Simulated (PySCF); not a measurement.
Isomers of C5H8F3NO, one GFN2-xTB conformer each. Single-point energies are computed at PBE0/pcSseg-1 (PySCF, gas phase, no added dispersion term), electronic only.

Task: Rank them by PBE0/pcSseg-1 energy, lowest first (kJ/mol).
A. `[CH3:1][CH2:2][C:3](=[O:4])[NH:5][CH2:6][C:7]([F:8])([F:9])[F:10]` with C1–C2–C3–O4 -15°, C2–C3–N5–C6 -176°, C3–N5–C6–C7 112°
B. `[CH3:1][NH:2][C:3](=[O:4])[C@H:5]([CH3:6])[C:7]([F:8])([F:9])[F:10]` with C1–N2–C3–O4 -2°, N2–C3–C5–C6 68°

Result: A (0.0), B (6.4).

Neighbours about 10 kJ/mol apart or less (CCC(=O)NCC(F)(F)F and CNC(=O)[C@H](C)C(F)(F)F) can change places with a better method, another conformer or zero-point energy. GFN2-xTB itself gives, in the same order: 11.5, 0.0. GFN2-xTB puts CNC(=O)[C@H](C)C(F)(F)F lowest instead.

Task: Which frontier levels, dipoles and rotational constants go with these structures?

Result: 
```csv
SMILES,"HOMO (eV, PBE0/pcSseg-1)",LUMO (eV),dipole (D),"A, B, C (MHz)"
CCC(=O)NCC(F)(F)F,-7.79,0.44,3.36,"3062, 611.7, 594.2"
CNC(=O)[C@H](C)C(F)(F)F,-7.64,0.54,3.16,"2056, 923.3, 868.5"
```

Of two timed runs behind this (PBE0/pcSseg-1 NMR shielding; inputs of 18 atoms), the shorter took 31 s of wall time and the longer 39 s, on one thread (processor not recorded).
